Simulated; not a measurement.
## Nudged elastic band run: CH8BNO

The input (input.yaml):

```yaml
crystal:
  periodic: [false, false, false]
  atoms:
    - { symbol: B, position_ang: [0.201041, -0.635229, 0.285715] }
    - { symbol: "N", position_ang: [0.115213, -0.423962, 1.667503] }
    - { symbol: H, position_ang: [-0.74452, -0.528373, 2.191513] }
    - { symbol: H, position_ang: [0.928039, -0.294877, 2.257176] }
    - { symbol: H, position_ang: [1.271217, -0.580398, -0.24035] }
    - { symbol: H, position_ang: [-0.804759, -0.85268, -0.322415] }
    - { symbol: O, position_ang: [-0.224788, 2.59024, 0.648587] }
    - { symbol: C, position_ang: [-1.601994, 2.854951, 0.450149] }
    - { symbol: H, position_ang: [-2.112174, 2.057618, -0.113256] }
    - { symbol: H, position_ang: [-2.14615, 3.012524, 1.396469] }
    - { symbol: H, position_ang: [-1.670884, 3.77787, -0.1339] }
    - { symbol: H, position_ang: [-0.14874, 1.737916, 1.109009] }
basis:
  gaussian: { orbitals: "6-31G*" }
hamiltonian:
  xc: b3lyp
neb:
  order_check: false
  images: 1
  f_tol: 0.05
  max_iterations: 60
  climbing: true
  final_atoms:
    - { symbol: B, position_ang: [-0.05838915, 0.49393402, 0.14700424] }
    - { symbol: "N", position_ang: [0.14366446, 0.13080364, 1.84036787] }
    - { symbol: H, position_ang: [-0.70663223, 0.29311675, 2.38082802] }
    - { symbol: H, position_ang: [0.4234966, -0.84092955, 1.97239237] }
    - { symbol: H, position_ang: [1.01871159, 0.15495534, -0.29262009] }
    - { symbol: H, position_ang: [-0.9992674, -0.21957959, -0.15126903] }
    - { symbol: O, position_ang: [-0.26574858, 1.89998093, 0.0680861] }
    - { symbol: C, position_ang: [-1.56837354, 2.40189812, 0.2202917] }
    - { symbol: H, position_ang: [-2.29999185, 1.83946791, -0.37905809] }
    - { symbol: H, position_ang: [-1.91745434, 2.3790599, 1.27064857] }
    - { symbol: H, position_ang: [-1.58346224, 3.45050421, -0.10179394] }
    - { symbol: H, position_ang: [0.87494768, 0.73238832, 2.22132226] }
  initial_path:
    images:
      - { positions_ang: [[0.201041, -0.635229, 0.285715], [0.115213, -0.423962, 1.667503], [-0.74452, -0.528373, 2.191513], [0.928039, -0.294877, 2.257176], [1.271217, -0.580398, -0.24035], [-0.804759, -0.85268, -0.322415], [-0.224788, 2.59024, 0.648587], [-1.601994, 2.854951, 0.450149], [-2.112174, 2.057618, -0.113256], [-2.14615, 3.012524, 1.396469], [-1.670884, 3.77787, -0.1339], [-0.14874, 1.737916, 1.109009]] }
      - { positions_ang: [[0.0049948, -0.00316878, 0.00821685], [-0.01094039, 0.00283085, 1.90814056], [-0.8927153, -0.26564874, 2.43161396], [0.86194437, 0.2746576, 2.44462459], [1.04044788, -0.00639331, -0.57811222], [-1.02047781, -0.00370191, -0.59540628], [-0.21127656, 1.60740379, 0.54053867], [-1.40630385, 2.36023807, 0.39363293], [-2.17601689, 1.73907525, -0.10998139], [-1.77601184, 2.66748086, 1.39420221], [-1.20218254, 3.26364608, -0.21823238], [-0.14996088, 1.07918025, 1.57696251]] }
      - { positions_ang: [[-0.05838915, 0.49393402, 0.14700424], [0.14366446, 0.13080364, 1.84036787], [-0.70663223, 0.29311675, 2.38082802], [0.4234966, -0.84092955, 1.97239237], [1.01871159, 0.15495534, -0.29262009], [-0.9992674, -0.21957959, -0.15126903], [-0.26574858, 1.89998093, 0.0680861], [-1.56837354, 2.40189812, 0.2202917], [-2.29999185, 1.83946791, -0.37905809], [-1.91745434, 2.3790599, 1.27064857], [-1.58346224, 3.45050421, -0.10179394], [0.87494768, 0.73238832, 2.22132226]] }
```

Run as:

```bash
$ dft run input.yaml --threads 1 --pin off --max-ram 2048MiB --backend cpu --events-out ev --progress --plain --runs-dir out
```

Output, in part (warnings, iteration lines, the closing report on the highest movable image, with atoms numbered from 0):

```
NEB end point (image 0): max|allowed force component| = 1.305e-2 eV/Å (the criterion of neb.relax_end_points is 1.000e-2)
NEB end point (image 2): max|allowed force component| = 2.333e-2 eV/Å (the criterion of neb.relax_end_points is 1.000e-2)
NEB iter   1: max|band force component| = 3.379e0 eV/Å  barrier→ = 2.7245 eV  barrier← = 3.2648 eV  Δτ_max = 0.1995 Å  (71 SCF iters)
NEB iter   2: max|band force component| = 1.607e0 eV/Å  barrier→ = 1.1416 eV  barrier← = 1.6819 eV  Δτ_max = 0.2000 Å  (28 SCF iters)
NEB iter   3: max|band force component| = 1.295e0 eV/Å  barrier→ = 0.6113 eV  barrier← = 1.1515 eV  Δτ_max = 0.1758 Å  (26 SCF iters)
NEB iter   4: max|band force component| = 6.818e-1 eV/Å  barrier→ = 0.4135 eV  barrier← = 0.9538 eV  Δτ_max = 0.0871 Å  (26 SCF iters)
NEB iter   5: max|band force component| = 6.011e-1 eV/Å  barrier→ = 0.3226 eV  barrier← = 0.8629 eV  Δτ_max = 0.1280 Å  (25 SCF iters)
NEB iter   6: max|band force component| = 1.115e0 eV/Å  barrier→ = 0.2634 eV  barrier← = 0.8037 eV  Δτ_max = 0.0528 Å  (28 SCF iters)
NEB iter   7: max|band force component| = 5.986e-1 eV/Å  barrier→ = 0.2436 eV  barrier← = 0.7838 eV  Δτ_max = 0.0293 Å  (24 SCF iters)
NEB iter   8: max|band force component| = 9.925e-1 eV/Å  barrier→ = 0.2238 eV  barrier← = 0.7641 eV  CI = image 1  Δτ_max = 0.0653 Å  (25 SCF iters)
NEB iter   9: max|band force component| = 1.011e0 eV/Å  barrier→ = 0.2688 eV  barrier← = 0.8090 eV  CI = image 1  Δτ_max = 0.1310 Å  (28 SCF iters)
NEB iter  10: max|band force component| = 9.006e-1 eV/Å  barrier→ = 0.2943 eV  barrier← = 0.8346 eV  CI = image 1  Δτ_max = 0.2000 Å  (27 SCF iters)
NEB iter  11: max|band force component| = 9.621e-1 eV/Å  barrier→ = 0.5602 eV  barrier← = 1.1005 eV  CI = image 1  Δτ_max = 0.2000 Å  (27 SCF iters)
NEB iter  12: max|band force component| = 1.472e0 eV/Å  barrier→ = 0.7126 eV  barrier← = 1.2529 eV  CI = image 1  Δτ_max = 0.1024 Å  (26 SCF iters)
NEB iter  13: max|band force component| = 9.872e-1 eV/Å  barrier→ = 0.6295 eV  barrier← = 1.1697 eV  CI = image 1  Δτ_max = 0.0908 Å  (27 SCF iters)
NEB iter  14: max|band force component| = 6.111e-1 eV/Å  barrier→ = 0.5320 eV  barrier← = 1.0722 eV  CI = image 1  Δτ_max = 0.1231 Å  (24 SCF iters)
NEB iter  15: max|band force component| = 4.507e-1 eV/Å  barrier→ = 0.5089 eV  barrier← = 1.0492 eV  CI = image 1  Δτ_max = 0.0381 Å  (28 SCF iters)
NEB iter  16: max|band force component| = 6.998e-1 eV/Å  barrier→ = 0.5138 eV  barrier← = 1.0540 eV  CI = image 1  Δτ_max = 0.0191 Å  (26 SCF iters)
NEB iter  17: max|band force component| = 1.651e-1 eV/Å  barrier→ = 0.5041 eV  barrier← = 1.0443 eV  CI = image 1  Δτ_max = 0.0285 Å  (25 SCF iters)
NEB iter  18: max|band force component| = 8.193e-2 eV/Å  barrier→ = 0.5005 eV  barrier← = 1.0408 eV  CI = image 1  Δτ_max = 0.0381 Å  (26 SCF iters)
NEB iter  19: max|band force component| = 6.016e-2 eV/Å  barrier→ = 0.4975 eV  barrier← = 1.0378 eV  CI = image 1  Δτ_max = 0.0381 Å  (25 SCF iters)
NEB iter  20: max|band force component| = 4.668e-2 eV/Å  barrier→ = 0.4950 eV  barrier← = 1.0353 eV  CI = image 1  Δτ_max = 0.0761 Å  (24 SCF iters)
NEB iter  21: max|band force component| = 3.331e-2 eV/Å  barrier→ = 0.4914 eV  barrier← = 1.0316 eV  CI = image 1  Δτ_max = 0.0766 Å  (25 SCF iters)
NEB iter  22: max|band force component| = 4.148e-2 eV/Å  barrier→ = 0.4893 eV  barrier← = 1.0295 eV  CI = image 1  Δτ_max = 0.0381 Å  (24 SCF iters)
NEB iter  23: max|band force component| = 2.934e-2 eV/Å  barrier→ = 0.4885 eV  barrier← = 1.0288 eV  CI = image 1  Δτ_max = 0.0000 Å  (48 SCF iters)
Total energy: -5380.80237642 eV, -197.7408400947 hartree
Atom 0 at     0.053044     0.334370     0.288174 Å, force    -0.011216     0.033553     0.028604 eV/Å
Atom 1 at     0.011142    -0.120058     1.795426 Å, force    -0.009826    -0.016446    -0.024584 eV/Å
Atom 2 at    -0.702335    -0.795045     2.053673 Å, force    -0.002371    -0.005811     0.000662 eV/Å
Atom 3 at     0.894576    -0.381758     2.222850 Å, force     0.014405    -0.000073     0.008517 eV/Å
Atom 4 at     1.146749     0.308532    -0.207027 Å, force    -0.001727    -0.002652     0.000755 eV/Å
Atom 5 at    -0.867721    -0.099080    -0.358416 Å, force     0.003973     0.003697    -0.001545 eV/Å
Atom 6 at    -0.282336     1.855007     0.754426 Å, force    -0.006545    -0.029393    -0.006385 eV/Å
Atom 7 at    -1.490470     2.474214     0.316113 Å, force     0.027316    -0.015282     0.008506 eV/Å
Atom 8 at    -2.347522     1.793286     0.399447 Å, force    -0.006813     0.006501     0.003391 eV/Å
Atom 9 at    -1.664776     3.368108     0.922804 Å, force    -0.012736     0.008819    -0.005957 eV/Å
Atom 10 at    -1.375578     2.767701    -0.731113 Å, force    -0.001851    -0.001792    -0.003024 eV/Å
Atom 11 at    -0.313274     1.210322     1.739841 Å, force     0.007391     0.018879    -0.008939 eV/Å
Dipole moment:    -0.296713    -0.008846     0.446053 e Å
```

It converged. The band force fell under the threshold earlier too, but the program's further tests of the path sent the band on. Another band between the same ends (7 images) ends at a top of the same energy, where a vibrational analysis finds 1 clearly imaginary mode. So few images can step over the top or miss a turn of the path. The orbitals stay closed-shell, which can raise the energy where a bond breaks towards radicals; this wasn't checked here.

Final band (atoms are numbered from 1 in the order of the input):

```csv
image,path coordinate (Å),energy (kJ/mol),O7–H12 (Å),B1–O7 (Å),N2–H12 (Å)
0,0.00,0.0,0.97,3.27,2.25
1,2.52,47.1,1.18,1.63,1.37
2,5.17,-52.1,2.70,1.42,1.02
```

The run took 71 s on 1 thread of AMD EPYC 7R43 64-Core Processor (Zen 3), on a shared host, peak memory 0.15 GiB.
